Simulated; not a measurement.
(Cl2Al-mu-NHMe)2 (C2H8Al2Cl4N2), relaxed as a singlet with RKS PBE-D4/def2-SVP, starting from the GFN2-xTB geometry. Force threshold 0.03 eV/Å.

Start:

| atom | x (Å) | y (Å) | z (Å) |
| --- | --- | --- | --- |
| Al1 | 0.2703 | -1.4457 | -0.4798 |
| Cl2 | 1.3827 | -2.1630 | -2.0210 |
| Cl3 | -0.7900 | -2.5577 | 0.8431 |
| N4 | 1.3751 | -0.1061 | 0.4927 |
| C5 | 1.3371 | -0.0415 | 1.9669 |
| Al6 | 0.5240 | 1.3276 | -0.5944 |
| Cl7 | 1.7392 | 1.7029 | -2.1783 |
| Cl8 | -0.3127 | 2.7165 | 0.6227 |
| N9 | -0.8618 | 0.0280 | -1.1881 |
| C10 | -2.2552 | 0.1781 | -0.7247 |
| H11 | 2.3550 | -0.2046 | 0.2214 |
| H12 | 1.7515 | -0.9503 | 2.4087 |
| H13 | 1.8948 | 0.8223 | 2.3345 |
| H14 | 0.3020 | 0.0555 | 2.2895 |
| H15 | -0.8858 | -0.0116 | -2.2087 |
| H16 | -2.2631 | 0.2089 | 0.3635 |
| H17 | -2.6942 | 1.1057 | -1.0985 |
| H18 | -2.8689 | -0.6651 | -1.0495 |

```json
{"step": "1", "energy (eV)": "-68423.1250", "largest force component (eV/Å)": "1.904", "SCF passes": "18"}
{"step": "2", "energy (eV)": "-68423.5403", "largest force component (eV/Å)": "0.249", "SCF passes": "19"}
{"step": "3", "energy (eV)": "-68423.5594", "largest force component (eV/Å)": "0.155", "SCF passes": "20"}
{"step": "4", "energy (eV)": "-68423.5679", "largest force component (eV/Å)": "0.069", "SCF passes": "19"}
{"step": "5", "energy (eV)": "-68423.5752", "largest force component (eV/Å)": "0.046", "SCF passes": "19"}
{"step": "6", "energy (eV)": "-68423.5830", "largest force component (eV/Å)": "0.103", "SCF passes": "18"}
{"step": "7", "energy (eV)": "-68423.5867", "largest force component (eV/Å)": "0.123", "SCF passes": "18"}
{"step": "8", "energy (eV)": "-68423.5898", "largest force component (eV/Å)": "0.128", "SCF passes": "19"}
{"step": "9", "energy (eV)": "-68423.5924", "largest force component (eV/Å)": "0.065", "SCF passes": "20"}
{"step": "10", "energy (eV)": "-68423.5932", "largest force component (eV/Å)": "0.034", "SCF passes": "19"}
{"step": "11", "energy (eV)": "-68423.5934", "largest force component (eV/Å)": "0.013", "SCF passes": "19"}
```

Force components are those of the run's own axes.

End:

```
atom    x (Å)    y (Å)    z (Å)
 Al1   0.1219  -1.4215  -0.2779
 Cl2   1.1054  -2.6675  -1.6941
 Cl3  -1.0808  -2.2646   1.2569
  N4   1.3772  -0.1073   0.4539
  C5   1.6289  -0.0709   1.9187
 Al6   0.3748   1.3490  -0.3903
 Cl7   1.5570   2.2794  -1.8943
 Cl8  -0.6440   2.5163   1.0629
  N9  -0.8257   0.0268  -1.1962
 C10  -2.2952   0.1681  -1.0201
 H11   2.2803  -0.2097  -0.0366
 H12   2.1102  -1.0069   2.2658
 H13   2.2757   0.7863   2.1927
 H14   0.6688   0.0396   2.4558
 H15  -0.6157  -0.0335  -2.2056
 H16  -2.5334   0.2353   0.0575
 H17  -2.6710   1.0872  -1.5123
 H18  -2.8344  -0.7060  -1.4366
```

By distances, no bond broke or formed. The bond that changes most is Al6–Cl8, from 2.03 to 2.12 Å (atoms count from 1).

No frequencies were taken in this run, so the end may be a saddle point.

Hardware: 4 threads of Arm Neoverse V2 on a shared host. Wall time 29 s.
